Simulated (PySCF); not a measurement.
**Highest orbital energy against ionisation energy along the 6p block**

Calculated with PySCF 2.14, no spin-orbit coupling. Each cell gives −ε(HOMO) / ΔSCF in eV; NIST values include spin-orbit coupling, (s) semi-empirical, (t) theoretical.

| species | UHF | LDA | PBE | PBE0 | r2SCAN | NIST (lowest levels) |
| --- | --- | --- | --- | --- | --- | --- |
| Tl⁺ (aug-cc-pVTZ-PP with one added diffuse shell each of d, f type with ECP60MDF, ECP) | 18.721 / 18.368 | 16.677 / 20.985 | 16.271 / 20.510 | 17.132 / 20.193 | 16.480 / 20.328 | 20.428 |
| Pb⁺ (aug-cc-pVTZ-PP with one added diffuse shell each of d, f type with ECP60MDF, ECP) | 13.458 / 13.200 | 10.312 / 13.915 | 10.205 / 13.704 | 11.170 / 13.732 | 10.508 / 13.802 | 15.032 |
| Bi⁺ (aug-cc-pVTZ-PP with one added diffuse shell each of d, f type with ECP60MDF, ECP) | 15.663 / 15.310 | 12.105 / 15.985 | 11.998 / 15.766 | 13.080 / 15.826 | 12.361 / 15.912 | 16.703 |
| Po⁺ (aug-cc-pVTZ-PP with one added diffuse shell each of d, f type with ECP60MDF, ECP) | 17.905 / 17.474 | 13.901 / 18.046 | 13.804 / 17.838 | 15.010 / 17.941 | 14.252 / 18.071 | 19.3 ± 1.7 (s) |
| At⁺ (aug-cc-pVTZ-PP with one added diffuse shell each of d, f type with ECP60MDF, ECP) | 17.288 / 16.642 | 13.942 / 18.059 | 13.742 / 17.720 | 14.873 / 17.721 | 13.994 / 17.667 | 17.88 ± 0.02 (s) |
| Rn⁺ (aug-cc-pVTZ-PP with one added diffuse shell each of d, f type with ECP60MDF, ECP) | 19.571 / 18.848 | 15.796 / 20.168 | 15.600 / 19.829 | 16.849 / 19.869 | 15.914 / 19.824 | 18.99 ± 0.06 (t) |

**Question.** How far is −ε(HOMO) from ΔSCF on average for each method, and why?

**Answer.** UHF 0.46 eV; LDA -4.07 eV; PBE -3.96 eV; PBE0 -2.86 eV; r2SCAN -3.68 eV. Hartree-Fock orbital energies lack relaxation and so exceed the ΔSCF value; semilocal functionals have convex E(N) from self-interaction, so their HOMO lies far too high; exact exchange moves hybrids part of the way back.
